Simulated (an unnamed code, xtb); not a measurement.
One start, two levels: C3H9OSi (intended: SMILES [CH2][Si](C)(C)O), every atom displaced at random, sigma 0.20 A.

```xyz
14

C     -1.8997     0.1345    -0.4221
Si    -0.3322     0.3704     0.0538
C      0.4476    -1.9140     0.0648
C      1.1094     0.8102    -0.9860
O      0.0115     1.2834     1.4445
H     -2.4689     0.7396     0.4225
H     -2.1631     0.0358    -1.4844
H     -0.1383    -2.1827     1.3098
H      1.6438    -1.6585     0.9115
H      0.3831    -2.1306    -0.8553
H      2.0272     1.0949    -0.2117
H      1.1112     2.1856    -0.5822
H      1.1828     0.6532    -1.9368
H     -0.9142     0.5784     2.2717
```
Charge 0, spin multiplicity 2.

With GFN2-xTB in xtb the first stationary point (minimum) lies 981.8 kJ/mol below the start; the intended bonds are there; point group C1.

Q: What does PBE0/def2-TZVP, unrestricted in the unnamed code give from the same start?

A: The same connectivity: the first stationary point (minimum) lies 1066.5 kJ/mol below the start; the intended bonds are there; point group C1.
Bonds (Å): C1–Si2 1.850, C1–H6 1.087, C1–H7 1.087, Si2–C3 1.869, Si2–C4 1.864, Si2–O5 1.660, C3–H8 1.094, C3–H9 1.093, C3–H10 1.094, C4–H11 1.093, C4–H12 1.092, C4–H13 1.093, O5–H14 0.958; angles (°): Si2–C1–H6 122.5, Si2–C1–H7 123.5, H6–C1–H7 114.0, C1–Si2–C3 108.7, C1–Si2–C4 111.6, C1–Si2–O5 109.9, C3–Si2–C4 111.1, C3–Si2–O5 111.2, C4–Si2–O5 104.3, Si2–C3–H8 111.5, Si2–C3–H9 110.8, Si2–C3–H10 110.9, H8–C3–H9 107.9, H8–C3–H10 107.6 (the first ones only). GFN2-xTB: This xTB method has no spin polarisation; the multiplicity only sets the occupations.
PBE0: <S²> = 0.75. Bonds are judged by distance (1.2 times the sum of covalent radii, 1.32 for bridging hydrogen, 1.5 where pieces are held stiffly; atoms across a flat four-ring of two O, N, S or halogen bridges, and doubly bridged s-block atoms, are not joined).
